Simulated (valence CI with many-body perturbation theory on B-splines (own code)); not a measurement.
Rn LXXIX: fill in the table

Calculated by configuration interaction combined with many-body perturbation theory (CI+MBPT): six valence electrons over a frozen Dirac-Fock core [He], radial functions for each j: 9 s, 9 p, 8 d, 6 f, 3 g, 1 h, with the one-electron correlation potential Σ1, the two-electron term Σ2, the three-electron term Σ3, Breit, model QED; selected CI, second order for the rest, scaled by the run's own slope (own B-spline code, finite nucleus).

The last digits are not significant, and no measured levels were compared; by estimate large intervals hold to a few tenths of a per cent, small ones and those within an open d or f shell to about a per cent. Among the levels kept, up to 1900 cm⁻¹ of a level comes from second order outside the variational space, and about a tenth of that is noise between levels of different J, which matters for small intervals.

| Level | E (Ry) |
| --- | --- |
| (2s^2 2p1/2^2 2p3/2^2) J=2 | 0.00 |
| (2s^2 2p1/2^2 2p3/2^2) J=0 | 5.64 |
| (2s^2 2p1/2 2p3/2^3) J=1 | ? |
| (2s^2 2p1/2 2p3/2^3) J=2 | 210.04 |
| (2s 2p1/2^2 2p3/2^3) J=2 | 246.83 |
| (2s 2p1/2^2 2p3/2^3) J=1 | 254.56 |
| (2s^2 2p3/2^4) J=0 | ? |
| (2s 2p1/2 2p3/2^4) J=0 | 456.78 |
| (2s 2p1/2 2p3/2^4) J=1 | ? |
| (2p1/2^2 2p3/2^4) J=0 | ? |
| (2s^2 2p1/2^2 2p3/2 3s) J=2 | 858.07 |
| (2s^2 2p1/2^2 2p3/2 3s) J=1 | 858.88 |
| (2s^2 2p1/2^2 2p3/2 3p1/2) J=1 | 869.59 |
| (2s^2 2p1/2^2 2p3/2 3p1/2) J=2 | ? |
| (2s^2 2p1/2^2 2p3/2 3p3/2) J=3 | 929.54 |
| (2s^2 2p1/2^2 2p3/2 3p3/2) J=1 | ? |
| (2s^2 2p1/2^2 2p3/2 3p3/2) J=2 | 932.23 |
| (2s^2 2p1/2^2 2p3/2 3p3/2) J=0 | 934.65 |
| (2s^2 2p1/2^2 2p3/2 3d3/2) J=2 | 940.24 |
| (2s^2 2p1/2^2 2p3/2 3d3/2) J=3 | 940.92 |

Levels are named by their leading jj configuration (3d3/2^4 stands for four electrons in 3d with j = 3/2), which in mixed levels can hold well under half, so a name can repeat and another be missing.

Task: The levels stand in rising order. What does the calculation give for the missing energies?

Result: (2s^2 2p1/2 2p3/2^3) J=1 208.71; (2s^2 2p3/2^4) J=0 421.65; (2s 2p1/2 2p3/2^4) J=1 459.86; (2p1/2^2 2p3/2^4) J=0 504.68; (2s^2 2p1/2^2 2p3/2 3p1/2) J=2 869.63; (2s^2 2p1/2^2 2p3/2 3p3/2) J=1 929.62.

Run time: the calculation behind this took 6.6 min (wall time) on one thread of Intel Xeon at 2.3 GHz. The host was shared with other jobs.
